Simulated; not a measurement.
Results of a calculation; reference values are marked as such.
All-electron atom: the protactinium ion Pa4+ in [Rn] 5f0.75 6d0.25 (fractional occupations, a model configuration). Code: a radial shooting solver on a logarithmic mesh with Libxc functionals. Model: scalar-relativistic Kohn-Sham, PBE, spin-unpolarised, spherical densities, finite nucleus; Fermi nuclear charge, rms radius 5.6995 fm.

Normalised radial functions P(r) = r R(r), r in bohr:

r	5d	5f
0.001949	0.0001	0.0000
0.002663	0.0003	0.0000
0.003638	0.0007	0.0000
0.00501	0.0017	0.0000
0.006844	0.0038	0.0000
0.009426	0.0087	0.0001
0.01288	0.0191	0.0003
0.01759	0.0403	0.0008
0.02423	0.0826	0.0025
0.0331	0.1557	0.0071
0.04558	0.2700	0.0194
0.06227	0.4005	0.0477
0.08507	0.4765	0.1058
0.1171	0.3642	0.2089
0.16	-0.0159	0.3401
0.2204	-0.5156	0.4388
0.3011	-0.6598	0.3871
0.4113	-0.1470	0.1112
0.5665	0.7387	-0.3417
0.7739	1.2220	-0.7458
1.066	1.0007	-0.9103
1.456	0.4898	-0.7980
1.989	0.1411	-0.5300
2.739	0.0200	-0.2497
3.742	0.0013	-0.0794
5.153	0.0000	-0.0132
7.04	0.0000	-0.0010
9.618	0.0000	0.0000

5d: eigenvalue -132.06 eV, 2 radial nodes at r = 0.158, 0.435 bohr, <r> = 0.901 bohr, 90 % of the charge inside 1.31 bohr. 5f: eigenvalue -38.911 eV, 1 radial node at r = 0.448 bohr, <r> = 1.37 bohr, 90 % of the charge inside 2.15 bohr.

Timing: the run behind this took 0.17 s of wall time on one thread (processor not recorded).
